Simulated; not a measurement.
Gas-phase electronic energies from the program, PBE0-D4/def2-TZVP geometries. CCSD(T)/CBS is the MP2 limit (def2-TZVPP, def2-QZVPP) plus CCSD(T) − MP2 in def2-TZVPP, frozen cores. This one scheme is used for every species. DFT in def2-TZVPP. HSE06 is defined as in plane-wave codes. No spin–orbit coupling; open shells (•) take unrestricted orbitals. For Se outer-core shells are correlated without core-valence functions, which leaves a few kJ/mol of doubt a bond. Scalar relativity is left out up to krypton. Each species was taken in one conformer, which may not be the lowest.

`C[SiH](O)[SeH]` → `[OH]`• + `C[SiH][SeH]`•  (homolysis of the O–Si bond)

**Question.** What is ΔE at CCSD(T)/CBS? (Best estimate.)

**Answer.** The calculation gave: +5.73 eV.

**Question.** What do these levels give: LDA (SPW92), PBE-D4, r2SCANh-D4, BHLYP-D4, ωB97M-V, revPBE, PBE0, HSE06, BHLYP, RPA@PBE/def2-TZVPP, MP2/def2-SVP, MP2/def2-TZVPP? (Estimate.)

**Answer.** Computed: LDA (SPW92) 6.33, PBE-D4 5.48, r2SCANh-D4 5.39, BHLYP-D4 5.33, ωB97M-V 5.70, revPBE 5.15, PBE0 5.38, HSE06 5.39, BHLYP 5.28, RPA@PBE/def2-TZVPP 5.22, MP2/def2-SVP 5.52, MP2/def2-TZVPP 5.90 eV.

**Question.** What do rigid-rotor, harmonic-oscillator terms from PBE0-D4/def2-TZVP frequencies (298.15 K, 1 bar) make of the CCSD(T)/CBS value? (Best estimate.)

**Answer.** The calculation gave: ΔZPE = -0.19 eV, ΔH = +5.59 eV, ΔS = 161 J/(mol·K), ΔG = +5.09 eV. Open shells count their whole term as degenerate.

Largest T1 diagnostic among the species: 0.012.

In def2-TZVPP, CCSD(T) changes the Hartree–Fock value by +1.34 eV (the triples alone add +0.10 eV) and MP2 changes it by +1.69 eV; breaking electron pairs costs correlation energy, which Hartree–Fock lacks. Leaving LDA and LC-ωPBE aside and taking each functional with its dispersion term where it has one, the values, not all of them listed here, spread over 0.42 eV, from revPBE-D4 to ωB97M-V. LDA lies +0.90 eV from PBE without D4, its usual overbinding. The D4 term adds +0.08 eV with B3LYP and +0.04 eV with PBE0; it sums over pairs of atoms, weighted by their polarisabilities, and B3LYP, whose exchange is more repulsive, gets the larger term.

B3LYP here is the variant with VWN-RPA as its local correlation; programs differ in this.

Wall-clock times of runs on species here (2 to 10 atoms): revPBE-D4/def2-TZVPP single point (3 runs), 0.46 to 1.8 s each on 2 to 4 threads; PBE0-D4/def2-TZVPP single point (3 runs), 0.41 to 2.7 s each on 2 to 4 threads; r2SCANh-D4/def2-TZVPP single point (3 runs), 0.71 to 4.9 s each on 2 to 4 threads; B97M-V/def2-TZVPP single point (3 runs), 0.96 to 8 s each on 2 to 4 threads; MP2/def2-QZVPP single point (2 runs), 12 to 13 s each on 4 threads; PBE0-D4/def2-TZVP vibrational analysis (3 runs), 2.7 to 77 s each on 2 to 4 threads. They ran on various AMD EPYC, Arm Neoverse and Intel Xeon processors. The hosts were shared, so the times are rough. The program was a development build.
